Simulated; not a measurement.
The B1–F4 bond of BFH4O (SMILES BF.O) is stretched (multiplicity 1, the rest rigid).
Geometry at rest (charge 0, multiplicity 1):
```xyz
7

B     -0.69712     0.24215     0.15348
H     -0.93346     0.39115     1.32104
H     -1.54977    -0.17853    -0.57953
F      0.15679     1.16837    -0.40105
O      0.34633    -1.19622     0.24625
H      1.12414    -0.97129     0.77640
H      0.66294    -1.39760    -0.64585
```

Correlated levels freeze the cores.

Run with Gaussian orbitals.

Energies above the point at 1.376 Å (the B3LYP-D3(BJ) bond length), FIC-MRCISD+Q on CASSCF(6,4)/cc-pVDZ (kcal/mol): 12.26 at 1.239 Å; 4.59 at 1.514 Å; 153.02 at 4.405 Å.

Question: Take the last value as the depth D of a Morse curve D(1 − e^(−a(R − R₀)))², fit a and R₀ to the two near points, and test it at 1.858 and 2.409 Å.

Answer: 
With D = 153.0, both near points (counted from the curve's value at 1.376 Å) are met by a = 1.61 Å⁻¹ and R₀ = 1.394 Å, so k = 2Da² = 793 kcal/(mol Å²). The curve then gives 42.2 and 98.9 kcal/mol; the level itself gives 40.0 and 96.6, so Morse is off by 2.3 and 2.4.

Doubts at one or more of the structures used: active orbitals that take no part (FIC-MRCISD+Q on CASSCF(6,4)/cc-pVDZ).
